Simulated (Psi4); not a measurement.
H6B2, singlet, at a GFN2-xTB geometry; Psi4 with MP2/def2-TZVP.

The Psi4 input:
```
memory 2 GB

molecule mol {
0 1
  B     0.904057    0.000133   -0.001285
  B    -0.904057   -0.000133    0.001285
  H    -0.000154    0.950460   -0.009946
  H     1.511595    0.010746    1.003479
  H     1.508740   -0.010300   -1.007772
  H     0.000154   -0.950460    0.009946
  H    -1.508740    0.010300    1.007772
  H    -1.511595   -0.010746   -1.003479
}

set basis def2-tzvp
set reference rhf
set freeze_core true
set mp2_type conv
set scf_type pk
set puream true
set d_convergence 1e-8

energy('mp2')
print_variables()
```

### Question
Predict the main parts of the log of this Psi4 run.

### Answer

```
   => Loading Basis Set <=

    Name: DEF2-TZVP
    Role: ORBITAL
    Keyword: BASIS

         ---------------------------------------------------------
                                   SCF
               by Justin Turney, Rob Parrish, Andy Simmonett
                          and Daniel G. A. Smith
                              RHF Reference
         ---------------------------------------------------------

  ==> Geometry <==

    Molecular point group: ci
    Full point group: Ci

    Geometry (in Angstrom), charge = 0, multiplicity = 1:

       Center              X                  Y                   Z               Mass
    ------------   -----------------  -----------------  -----------------  -----------------
         B            0.904057000000     0.000133000000    -0.001285000000    11.009305360000
         B           -0.904057000000    -0.000133000000     0.001285000000    11.009305360000
         H           -0.000154000000     0.950460000000    -0.009946000000     1.007825032230
         H            1.511595000000     0.010746000000     1.003479000000     1.007825032230
         H            1.508740000000    -0.010300000000    -1.007772000000     1.007825032230
         H            0.000154000000    -0.950460000000     0.009946000000     1.007825032230
         H           -1.508740000000     0.010300000000     1.007772000000     1.007825032230
         H           -1.511595000000    -0.010746000000    -1.003479000000     1.007825032230

  Running in ci symmetry.

  Rotational constants: A =      2.85804  B =      0.58107  C =      0.53915 [cm^-1]
  Rotational constants: A =  85681.79556  B =  17420.14768  C =  16163.16434 [MHz]
  Nuclear repulsion =   31.958229303437719

  Charge       = 0
  Multiplicity = 1
  Electrons    = 16
  Nalpha       = 8
  Nbeta        = 8

  ==> Algorithm <==

  SCF Algorithm Type is PK.
  DIIS enabled.
  MOM disabled.
  Fractional occupation disabled.
  Guess Type is SAD.
  Energy threshold   = 1.00e-08
  Density threshold  = 1.00e-08
  Integral threshold = 1.00e-12

  ==> Primary Basis <==

  Basis Set: DEF2-TZVP
    Blend: DEF2-TZVP
    Number of shells: 46
    Number of basis functions: 98
    Number of Cartesian functions: 108
    Spherical Harmonics?: true
    Max angular momentum: 3

  ==> Integral Setup <==

  Using in-core PK algorithm.
   Calculation information:
      Number of atoms:                   8
      Number of AO shells:              46
      Number of primitives:             76
[...]
  @RHF Final Energy:   -52.83321514653603
    Total Energy =                        -52.8332151465360340
  DIE_IF_NOT_CONVERGED          => (empty)
[...]
  ZORA_BASIS_TOLERANCE          => (empty)
  ZORA_NR_DEBUG                 => (empty)
  ZORA_PRUNING_SCHEME           => (empty)
  ZORA_RADIAL_POINTS            => (empty)
  ZORA_SPHERICAL_POINTS         => (empty)

 ==============================================================================
 ==============================================================================
 ==============================================================================

                             MP2
                    Program Written by Ugur Bozkaya,
              Additional Contributions by J. P. Misiewicz

 ==============================================================================
 ==============================================================================
 ==============================================================================

	MO spaces per irreps...

	IRREP   FC    OCC   VIR  FV
	==============================
	  Ag     1     3    45    0
	  Au     1     3    45    0
	==============================

	Cost of iabc is     16 MB
	Cost of abcd is    248 MB
	Switching to the incore algorithm for iabc..
	Switching to the incore algorithm for abcd..

	Computing MP2 energy using SCF MOs (Canonical MP2)...
	==============================================================================
	Nuclear Repulsion Energy (a.u.)    :    31.95822930343772
	SCF Energy (a.u.)                  :   -52.83321514653603
	REF Energy (a.u.)                  :   -52.83321514653603
	Alpha-Alpha Contribution (a.u.)    :    -0.01945676926024
	Alpha-Beta Contribution (a.u.)     :    -0.20786221888913
	Beta-Beta Contribution (a.u.)      :    -0.01945676926024
	Scaled_SS Correlation Energy (a.u.):    -0.01297117950683
	Scaled_OS Correlation Energy (a.u.):    -0.24943466266695
	SCS-MP2 Total Energy (a.u.)        :   -53.09562098870980
	SOS-MP2 Total Energy (a.u.)        :   -53.08264980920298
	SCSN-MP2 Total Energy (a.u.)       :   -52.90170297433208
	SCS-MP2-VDW Total Energy (a.u.)    :   -53.11873555597436
	SOS-PI-MP2 Total Energy (a.u.)     :   -53.12422225298081
	MP2 Correlation Energy (a.u.)      :    -0.24677575740961
	MP2 Total Energy (a.u.)            :   -53.07999090394564
	==============================================================================

  Variable Map:
  ----------------------------------------------------------------------------
[...]
  Array Variable Map:
  ----------------------------------------------------------------------------
[...]
[...]
```
